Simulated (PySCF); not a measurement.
**Unknown compound**

An unknown has the formula C$_{6}$H$_{7}$FO. Its calculated NMR data are:

1H NMR (400 MHz, computed): δ 5.25 (br s, 1H), 5.07 (br s, 1H), 3.10 (m, 2H), 2.14 (s, 3H).

13C{1H} NMR (computed): δ 257.7, 156.5, 127.7, 118.8, 41.4, 26.6.

[PySCF 2.14.0 with density-fitted response routines: geometry from GFN2-xTB; PBE0/pcSseg-1 with gauge-including orbitals; non-relativistic Hamiltonian; single conformer; one averaged value for each set of equivalent atoms; in vacuum]

δ = σ(ref) − σ, references computed at the same level: 1H (σref 31.72) and 13C (σref 186.93) vs TMS.

**Question.** What is the structure?

**Answer.** 
- Rings plus π bonds: 3 (no ring in the answer).
- 6 carbon signals for 6 carbons: no two carbons are equivalent.
- Carbon types of the structure: 3 × C, 2 × CH2, 1 × CH3, which accounts for all hydrogens.
- δC 257.7: central carbon of a ketene.
- δC 156.5: fully substituted alkene carbon; as expected for a trigonal carbon in a double bond.
- δC 127.7: terminal carbon of a ketene.
- δC 118.8: terminal =CH2 carbon; as expected for a trigonal carbon in a double bond.
- δC 26.6: allylic methyl carbon; aliphatic region, no heteroatom directly attached.
- δH 3.10: hydrogen on an allylic sp3 CH2; allylic position.
- δH 2.14: hydrogen on an allylic methyl carbon; allylic position.

Structure: `C=C(C)CC(F)=C=O`.

The shifts were computed for this structure.

Splittings by 19F in the carbon and heteronuclear signals aren't shown, as no couplings were computed. Shifts are as computed. Against solution values, carbons near 30 ppm lie about +3 ppm off and those near 130 ppm about +5 ppm. Of 1211 compounds with measured shifts, 218 miss one by over three times the rms of a fit or turn the order of signals round; such compounds aren't used in these exercises. No couplings were computed; multiplicities are counted from neighbouring protons, with m where these are inequivalent, close in shift, in a saturated or five-membered ring or joined by F or P, and br s for small geminal =CH2 splittings.

Time and hardware: the PBE0/pcSseg-1 NMR shielding run behind this (15 atoms in its input) took 21 s (wall time) on one thread of Arm Neoverse V2, with a peak memory of 0.81 GiB. The host was shared with other jobs, which can slow a run.
